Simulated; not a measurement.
PBE against PBE0 for H6O3Si2 (SMILES O[SiH](O)O[SiH3]), multiplicity 1. Each level is taken at its own relaxed geometries (where no basis is named, def2-TZVP; DFT functionals carry a dispersion term only where D3 is named).

The structure compared is the lowest at PBE0 among those that both levels reach and that pass the checks made (modes over 15 cm⁻¹, clear bonding, no singlet with degenerate open orbitals and, where defined, T1 under 0.022 for singlets or 0.03 for open shells and <S²> within 0.1 of the pure value). Its geometry at PBE0:

```xyz
11

O      1.0707     2.1467    -0.3674
Si     1.0072     0.5992     0.1555
O      1.9991    -0.2928    -0.7780
O     -0.5484     0.1182     0.0826
Si    -1.5945    -1.1255     0.2833
H      1.4929     0.4337     1.5362
H      0.2942     2.6901    -0.2289
H      2.0428    -0.0826    -1.7122
H     -1.2464    -1.9095     1.4965
H     -2.9572    -0.5595     0.4353
H     -1.5604    -2.0182    -0.9027
```
Charge 0, spin multiplicity 1.

```
quantity                                 PBE   PBE0  PBE − PBE0
-------------------------------------  -----  -----  ----------
mean O–H bond (Å)                      0.970  0.958      +0.012
mean O–Si bond (Å)                     1.651  1.633      +0.018
mean Si–H bond (Å)                     1.491  1.482      +0.010
highest mode (cm⁻¹)                     3770   3933        -162
harmonic zero-point energy (kcal/mol)  41.04  42.48       -1.45
```

The ab initio and DFT runs are restricted. Only some starts were tried; other isomers or loose complexes may lie lower. Modes are matched by rank, not by symmetry. 

PBE0 is itself an approximate functional, so these are differences between two approximations. Differences are taken before rounding.
Bonds are judged by distance (1.2 times the sum of covalent radii, 1.32 for bridging hydrogen, 1.5 where pieces are held stiffly; atoms across a flat four-ring of two O, N, S or halogen bridges, and doubly bridged s-block atoms, are not joined).
